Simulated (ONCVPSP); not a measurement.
# gallium: excitation energies, all-electron against ONCV

* Element: gallium
* Generator: ONCVPSP 4.0.1
* Type: optimised norm-conserving Vanderbilt (ONCV)
* Functional: PBE
* Relativity: scalar-relativistic
* Frozen core: [Ar] 3d10
* Valence charge: 3
* Reference configuration: 4s2 4p1
* Partial waves: 4s: rc 1.65 bohr, ncon 4, nbas 7, qcut 3.9 1/bohr, 2 projectors, debl 3.2 Ha; 4p: rc 2.30 bohr, ncon 4, nbas 7, qcut 4 1/bohr, 2 projectors, debl 1.1 Ha; d scattering state at 0.46 Ha: rc 1.65 bohr, ncon 4, nbas 9, qcut 6.4 1/bohr, local
* Local potential: the d channel
* Core correction: none

Energies are relative to the spin-unpolarised reference configuration 4s2 4p1; without spin polarisation the order of configurations can differ from experiment.

```tsv
valence configuration	charge	ΔE all-electron (eV)	error AE − PS (meV)
4s2 4p0	+1	5.688	+8.4
4s1 4p0	+2	26.816	+54
4s2 4p0.5	+0.5	2.030	+1.4
4s1 4p1	+1	13.061	+4.9
```

Levels in the configuration 4s1 4p1:

```tsv
level	all-electron (eV)	pseudo (eV)
4s	-17.423	-17.394
4p	-9.942	-9.949
```

Note: ghosts flagged at negative energy: s at -88.8 eV; GHOST(+) flagged for p at 96.4 eV. A true bound ghost makes a file unfit for plane-wave use.

Timing: the ONCVPSP run behind this took 3.7 s of wall time on one thread (processor not recorded).
